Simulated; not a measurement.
`C/C(F)=C/C(F)F` → `F/C=C/C(F)F` + `[CH2]` (triplet) at 700 K and 1 bar (formal loss of a carbene).

Gas-phase electronic energies from the program, PBE0-D4/def2-TZVP geometries. CCSD(T)/CBS is the MP2 limit (def2-TZVPP, def2-QZVPP) plus CCSD(T) − MP2 in def2-TZVPP, frozen cores. This one scheme is used for every species. Double bonds are as drawn, so ΔE can hold a change between cis and trans. Triplets are unrestricted, without spin–orbit coupling. One conformer a species, not always the lowest.

```json
{"species": "`C/C(F)=C/C(F)F`", "CCSD(T)/CBS energy (Eh)": "-454.57160", "H − E (kJ/mol)": "310.2", "S (J/(mol·K))": "484.3"}
{"species": "`F/C=C/C(F)F`", "CCSD(T)/CBS energy (Eh)": "-415.29931", "H − E (kJ/mol)": "219.2", "S (J/(mol·K))": "421.9"}
{"species": "`[CH2]` (triplet)", "CCSD(T)/CBS energy (Eh)": "-39.09499", "H − E (kJ/mol)": "70.4", "S (J/(mol·K))": "226.8"}
```

H − E and S are ideal-gas, rigid-rotor, harmonic terms from PBE0-D4/def2-TZVP, for one conformer and one mirror image of each species, with the whole ground term of open shells counted as degenerate. 1 Eh = 2625.50 kJ/mol, R = 8.31446 J/(mol·K).

Q: By hand: ΔE, ΔH, ΔS and ΔG.

A: ΔE = (-415.29931) + (-39.09499) − (-454.57160) = 0.17730 Eh = 465.5 kJ/mol. Δ(H − E) = 219.2 + 70.4 − 310.2 = -20.6, so ΔH = 444.9 kJ/mol. ΔS = 421.9 + 226.8 − 484.3 = 164.4 J/(mol·K). ΔG = 444.9 − 700 × (164.4)/1000 = 329.8 kJ/mol.

Q: By hand: the equilibrium constant, and the temperature at which ΔG would vanish if ΔH and ΔS stayed fixed.

A: log₁₀ K = −ΔG/(RT ln 10) = -24.6. ΔG = 0 at ΔH/ΔS = 2706 K, far beyond where these terms or the molecules hold.

The number of gas molecules changes by +1, which sets the sign of ΔS. A doubt of 5 kJ/mol in ΔE shifts log₁₀ K by 0.4 here. Other conformers and mirror images would add mixing entropy, several J/(mol·K) or more a flexible species. Modes under 60 cm⁻¹, often nearly free rotors, make the harmonic entropy too high. A triplet takes part, so the spin changes. These are equilibria of isolated gas molecules and say nothing of rates. Largest T1 diagnostic: 0.012 (customary marks: 0.02 for closed shells, 0.045 for open ones).

Wall times of runs on species here (3 to 12 atoms): PBE0-D4/def2-TZVPP single point (3 runs), 0.5 to 3.1 s each on 2 to 4 threads; CCSD(T)/def2-QZVPP single point, 5.5 s on 2 threads; PBE0-D4/def2-TZVP relaxation (3 runs), 2.4 to 31 s each on 2 to 4 threads; MP2/def2-QZVPP single point (2 runs), 13 to 37 s each on 4 threads; PBE0-D4/def2-TZVP vibrational analysis (3 runs), 1.9 s to 3.6 min each on 2 to 4 threads; CCSD(T)/def2-TZVPP single point (3 runs), 1 s to 10 min each on 2 to 4 threads. They ran on AMD EPYC 7R13 or Arm Neoverse V2. The hosts were shared with other jobs. The program was a development build.
